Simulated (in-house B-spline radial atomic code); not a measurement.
Ionisation energies along the 61-electron series, configuration [Kr] 4d10 4f14 5s1, as differences of self-consistent energies. Dirac energy differences include first-order Breit, QED and recoil terms. NIST's values go from ground level to ground level; the uncertainty of those that are theory runs from under 0.1 % in few-electron ions to several per cent in heavy many-electron ones. Computed with an all-electron radial atomic-structure program (B-spline basis): Dirac-Hartree-Fock, average of the configuration, finite nuclei.

For ions that NIST doesn't list, the configuration is carried over from the isoelectronic series.

```tsv
ion	configuration after	ionisation energy (eV)	IE/(q+1)² (eV)	-ε less Coulomb ΔSCF (eV)	Breit and QED recoil part (eV)	tabulated value (eV)	tabulated kind	computed minus tabulated (eV)
Np32+	[Kr] 4d10 4f14	1146.8	1.0531	0.45005	-2.0653	1170	tabulated theory	-23.2
Pu33+	[Kr] 4d10 4f14	?	?	?	?	?	tabulated theory	?
Am34+	[Kr] 4d10 4f14	1266.8	1.0341	0.45954	-2.3401	1280	tabulated theory	-13.2
Cm35+	[Kr] 4d10 4f14	1329.3	1.0257	0.46485	-2.4885	1340	tabulated theory	-10.7
Bk36+	[Kr] 4d10 4f14	?	?	?	?	?	tabulated theory	?
Cf37+	[Kr] 4d10 4f14	1459.0	1.0104	0.47631	-2.8043	1470	tabulated theory	-11.0
Es38+	[Kr] 4d10 4f14	1526.4	1.0036	0.48252	-2.973	1530	tabulated theory	-3.6
Fm39+	[Kr] 4d10 4f14	1595.5	0.99718	0.48903	-3.1488	1600	tabulated theory	-4.5
Md40+	[Kr] 4d10 4f14	1666.3	0.99125	0.49587	-3.3327	1660	tabulated theory	6.3
No41+	[Kr] 4d10 4f14	1738.9	0.98575	0.50305	-3.5245	1730	tabulated theory	8.9
Lr42+	[Kr] 4d10 4f14	1813.2	0.98063	0.51052	-3.7238	1810	tabulated theory	3.2
Rf43+	[Kr] 4d10 4f14	1889.3	0.9759	0.51836	-3.9321	-	-	-
Db44+	[Kr] 4d10 4f14	?	?	?	?	-	-	-
Sg45+	[Kr] 4d10 4f14	2047.3	0.96752	0.53513	-4.3747	-	-	-
Bh46+	[Kr] 4d10 4f14	2129.1	0.96382	0.54407	-4.6094	-	-	-
Hs47+	[Kr] 4d10 4f14	2212.9	0.96045	0.55341	-4.8538	-	-	-
```

Fill in the row of Pu33+.

ionisation energy (eV): 1206.0; IE/(q+1)² (eV): 1.0433; -ε less Coulomb ΔSCF (eV): 0.4546; Breit and QED recoil part (eV): -2.1991; tabulated value (eV): 1220; computed minus tabulated (eV): -14.0.

Fill in the row of Bk36+.

ionisation energy (eV): 1393.3; IE/(q+1)² (eV): 1.0178; -ε less Coulomb ΔSCF (eV): 0.47043; Breit and QED recoil part (eV): -2.643; tabulated value (eV): 1410; computed minus tabulated (eV): -16.7.

Fill in the row of Db44+.

ionisation energy (eV): 1967.4; IE/(q+1)² (eV): 0.97154; -ε less Coulomb ΔSCF (eV): 0.52656; Breit and QED recoil part (eV): -4.149.

Timing: 32 timed runs behind this took 0.65 to 2.7 s of wall time each (median 0.89 s), on one thread (processor not recorded).
